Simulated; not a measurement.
One start relaxed at several levels (unnamed code in def2-TZVP; correlated levels with the program's default frozen cores; the program runs unrestricted): [MgCl]+, multiplicity 3.

```xyz
2

Mg    -0.6057    -0.6460    -0.5862
Cl     0.6057     0.6460     0.5862
```
Charge +1, spin multiplicity 3.

CCSD(T) started from a stationary point reached with PBE0/def2-TZVP. Bonds are judged by distance (1.2 times the sum of covalent radii, 1.32 for bridging hydrogen, 1.5 where pieces are held stiffly; atoms across a flat four-ring of two O, N, S or halogen bridges, and doubly bridged s-block atoms, are not joined).

The multiplicity alone is fixed; the levels may sit in different spatial states.

| level | first stationary point | lowering from it (kcal/mol) | final structure | point group | Cl–Mg bonds (Å) | lowest mode (cm⁻¹) | rough cost (core-s, shared machine) |
|---|---|---|---|---|---|---|---|
| PBE | minimum | 0.0 | same bonds | C∞v | 2.735 | 179 | 30 |
| r2SCAN | minimum | 0.0 | same bonds | C∞v | 2.721 | 175 | 50 |
| B3LYP (VWN5) | minimum | 0.0 | same bonds | C∞v | 2.751 | 170 | 30 |
| PBE0 | minimum | 0.0 | same bonds | C∞v | 2.722 | 178 | 30 |
| CCSD(T) | minimum | 0.0 | same bonds | C∞v | 2.723 | 174 | 500 (from a pre-relaxed start) |

PBE: At this level the state lies 61.9 kcal/mol above the end found at multiplicity 1.
PBE, B3LYP (VWN5), PBE0: At the end point <S²> = 2.00.
r2SCAN: At this level the state lies 62.9 kcal/mol above the end found at multiplicity 1.
r2SCAN: At the end point <S²> = 2.01.
B3LYP (VWN5): At this level the state lies 58.7 kcal/mol above the end found at multiplicity 1.
PBE0: At this level the state lies 60.7 kcal/mol above the end found at multiplicity 1.
CCSD(T): At this level the state lies 60.6 kcal/mol above the end found at multiplicity 1.
CCSD(T): At the end point <S²> of the reference = 2.01.
CCSD(T): Frozen core orbitals: 6, fewer than the noble-gas cores hold.
